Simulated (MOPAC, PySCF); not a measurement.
cyclo[22]carbon `c1c#cc#cc#cc#cc#cc#cc#cc#cc#cc#cc#1`, neutral singlet in the gas phase. The geometry is a symmetric top (two equal second moments of its nuclear charge) and had no frequency check at the DFT level, so a distortion to lower symmetry isn't ruled out.

Cartesian coordinates (Å):
```xyz
22

C     -4.3280     1.3429    -0.0048
C     -3.8239     2.4633    -0.0049
C     -2.9155     3.4701    -0.0047
C     -1.8856     4.1401    -0.0041
C     -0.5770     4.4956    -0.0029
C      0.6516     4.5021    -0.0016
C      1.9446     4.0933     0.0001
C      2.9816     3.4345     0.0015
C      3.8483     2.3916     0.0027
C      4.3649     1.2769     0.0036
C      4.5305    -0.0690     0.0044
C      4.3628    -1.2861     0.0049
C      3.7746    -2.5079     0.0050
C      2.9755    -3.4412     0.0048
C      1.8200    -4.1510     0.0041
C      0.6431    -4.5036     0.0030
C     -0.7127    -4.4758     0.0014
C     -1.8933    -4.1358    -0.0001
C     -3.0188    -3.3794    -0.0015
C     -3.8282    -2.4551    -0.0027
C     -4.3664    -1.2104    -0.0037
C     -4.5478     0.0047    -0.0044
```
Charge 0, multiplicity 1.

All levels are single points at this geometry (CAM-B3LYP-D3(BJ)/def2-SVP); Pople sets use spherical d functions. Orbital energies aren't observables, and empty levels follow the basis.

PBE/6-31G* in PySCF gives HOMO (eV) = -5.78.

Problem. Estimate the HOMO (eV) from each of these levels: CAM-B3LYP-D3(BJ)/def2-SVP in PySCF; PBE-D3(BJ)/def2-SVP in PySCF; PBE0-D3(BJ)/def2-SVP in PySCF; B3LYP/6-31G* in PySCF; HF/6-31G* in PySCF; AM1 in MOPAC; PM3 in MOPAC; PM6 in MOPAC; PM7 in MOPAC.

Solution. 
```tsv
level	HOMO (eV)
CAM-B3LYP-D3(BJ)/def2-SVP in PySCF	-7.78
PBE-D3(BJ)/def2-SVP in PySCF	-6.07
PBE0-D3(BJ)/def2-SVP in PySCF	-6.90
B3LYP/6-31G* in PySCF	-6.33
HF/6-31G* in PySCF	-8.41
AM1 in MOPAC	-9.23
PM3 in MOPAC	-9.04
PM6 in MOPAC	-9.48
PM7 in MOPAC	-9.44
```
